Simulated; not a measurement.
Og I, configuration [Rn] 5f14 6d10 7s2 7p6 (a chosen configuration; the ground configuration is not known).

Calculated with a radial shooting solver on a logarithmic mesh with Libxc functionals: scalar-relativistic Kohn-Sham, LDA (Slater exchange, Perdew-Wang correlation), spin-unpolarised, spherical densities, finite nucleus; Fermi nuclear charge, rms radius 6.14 fm (estimated from 0.836 A^(1/3) + 0.57 fm).

Energy parts (hartree):
part                        energy
total                  -54131.1808
kinetic                 75493.8740
electron-nucleus      -147722.1140
Hartree                 18827.7559
exchange-correlation     -730.6966

Orbitals (lengths in bohr, moments of r in powers of bohr; r(max) is where P^2 peaks):
\begin{tabular}{lrrr}
orbital & occ. & eigenvalue (hartree) & r(max) \\ \hline
1s & 2 & -8177.762 & 0.004494 \\
2s & 2 & -1712.193 & 0.03070 \\
2p & 6 & -1232.281 & 0.02961 \\
3s & 2 & -465.3674 & 0.09004 \\
3p & 6 & -338.3314 & 0.1007 \\
3d & 10 & -269.7725 & 0.08394 \\
4s & 2 & -137.0614 & 0.2002 \\
4p & 6 & -96.06001 & 0.2292 \\
4d & 10 & -70.06713 & 0.2325 \\
4f & 14 & -47.03411 & 0.1948 \\
5s & 2 & -37.95999 & 0.3961 \\
5p & 6 & -24.07107 & 0.4618 \\
5d & 10 & -14.38816 & 0.5064 \\
6s & 2 & -8.16630 & 0.7667 \\
5f & 14 & -5.69553 & 0.5456 \\
6p & 6 & -4.12506 & 0.9344 \\
6d & 10 & -1.33314 & 1.147 \\
7s & 2 & -1.02995 & 1.615 \\
7p & 6 & -0.26871 & 2.258 \\
\end{tabular}

The highest occupied level is 7p at -7.312 eV. The electron density at the nucleus is 7.147e+07 e/bohr^3 (large components only).

Cost: the run behind this took 0.21 s of wall time on one thread (processor not recorded).
